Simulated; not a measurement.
The gradient vanishes at this geometry of BFH (charge +1), reached from a start meant as [BFH]+ (point group Cs).

```xyz
3

B      1.3318    -0.1164    -0.0037
F     -0.2729     0.3399     0.0407
H     -1.0589    -0.2235    -0.0371
```
Charge +1, spin multiplicity 1.

### Question
Is this stationary point a minimum or a saddle point for PBE-D3(BJ)/def2-TZVP, restricted? Give the evidence from the Hessian.

### Answer
Minimum. Vibrational wavenumbers (cm⁻¹): 391, 510, 3437. The finite-difference Hessian keeps the D3 coordination weights fixed. Another start of this set ends 3.69 eV lower at this level (the intended structure, bonds B1–F2, B1–H3; C∞v).
